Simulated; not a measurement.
Gas-phase electronic energies from the program, PBE0-D4/def2-TZVP geometries. CCSD(T)/CBS is the MP2 limit (def2-TZVPP, def2-QZVPP) plus CCSD(T) − MP2 in def2-TZVPP, frozen cores. This one scheme is used for every species. DFT in def2-TZVPP. HSE06 is defined as in plane-wave codes. For Mg outer-core shells are correlated without core-valence functions, which leaves a few kJ/mol of doubt a bond. Each species was taken in one conformer, which may not be the lowest.

Reaction (ligand exchange at the Si–N bond): `[SiH3]N1BC1` + `[OH][Mg][Cl]` → `[SiH3][O][Mg][Cl]` + `B1CN1`

Task: Is it downhill or uphill in electronic energy at CCSD(T)/CBS, and by how much? (Best estimate.)

Result: Computed: Downhill: ΔE = -0.52 eV.

Task: What do these levels give: LDA (SPW92), revPBE-D4, r2SCANh-D4, HSE06-D4, BLYP, PBE0, HSE06, BHLYP, HF/def2-SVP, MP2/def2-SVP, MP2/def2-TZVPP, MP2/def2-QZVPP? (Best estimate.)

Result: The calculation gave: LDA (SPW92) -0.49, revPBE-D4 -0.43, r2SCANh-D4 -0.50, HSE06-D4 -0.48, BLYP -0.51, PBE0 -0.51, HSE06 -0.50, BHLYP -0.55, HF/def2-SVP -0.59, MP2/def2-SVP -0.54, MP2/def2-TZVPP -0.49, MP2/def2-QZVPP -0.49 eV.

Largest T1 diagnostic among the species: 0.013.

Leaving LDA and LC-ωPBE aside and taking each functional with its dispersion term where it has one, the values, not all of them listed here, spread over 0.10 eV, from B97M-V to revPBE-D4. At CCSD(T), def2-SVP lies −0.05 eV from the extrapolated value and def2-TZVPP +0.00 eV.

Wall-clock times of runs on species here (4 to 10 atoms): LC-wPBE/def2-TZVPP single point (3 runs), 0.75 to 1.9 s each; PBE0-D4/def2-TZVPP single point (4 runs), 0.65 to 5.5 s each; PBE0-D4/def2-TZVP relaxation (4 runs), 7 to 48 s each; CCSD(T)/def2-QZVPP single point (2 runs), 20 s to 8.6 min each. They ran on 2 to 4 threads of various Arm Neoverse and Intel Xeon processors (where recorded). Some hosts were shared, so the times are rough. The program was a development build.
